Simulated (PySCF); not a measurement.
H₃AlCl₃N, charge +1, doublet, at a GFN2-xTB geometry (such geometries of metal compounds can be far from the true shape) (a state made from the parent by changing its charge; the spin is typed, not shown lowest). Base run: B3LYP/6-31G run with PySCF.

Input for PySCF:
```python
from pyscf import gto, scf, dft

mol = gto.M(
    atom='''
Al    0.00085012   -0.01176619   -0.01249503
Cl    1.98308457    0.46306862    0.29745726
Cl   -0.90862762   -1.04601420    1.52177131
Cl   -1.13905497    1.47702095   -0.86977047
N     0.10292687   -1.42456968   -1.51281343
H    -0.82124990   -1.76912089   -1.78726367
H     0.64816276   -2.24633030   -1.23791628
H     0.53971378   -1.05888185   -2.36347833
''',
    basis='6-31g',
    charge=1,
    spin=1,
    verbose=3,
)

mf = dft.UKS(mol)
mf.xc = 'b3lyp'
mf.kernel()
mf.analyze()
```

The base run was repeated with changes; each row names its change, and settings that it needs were set with it.

| change | ΔE vs base (mEh) | grid points | electrons on the grid |
|---|---|---|---|
| base | 0.000 | 119152 | 73.00000 |
| grids.becke_scheme = stratmann | 0.000 | 119152 | 73.00000 |
| grids.radi_method = gauss_chebyshev | 0.000 | 116584 | 73.00000 |
| grids.radi_method = mura_knowles | 0.001 | 111504 | 73.00000 |
| grids.level = 1 | -0.007 | 37840 | 73.00010 |
| grids.atom_grid = (75, 302) | 0.000 | 113016 | 73.00000 |
| grids.level = 4 | 0.000 | 189760 | 73.00000 |
| grids.level = 5 | 0.001 | 284928 | 73.00000 |
| grids.atom_grid = (50, 194) | -0.003 | 51720 | 73.00006 |
| grids.prune = dft.gen_grid.treutler_prune | 0.000 | 110800 | 73.00000 |
| grids.level = 0 | -73.500 | 9424 | 73.02214 |

Open shells are given as the SCF converged; they aren't shown to be the lowest states, and a large step between rows can be another state.
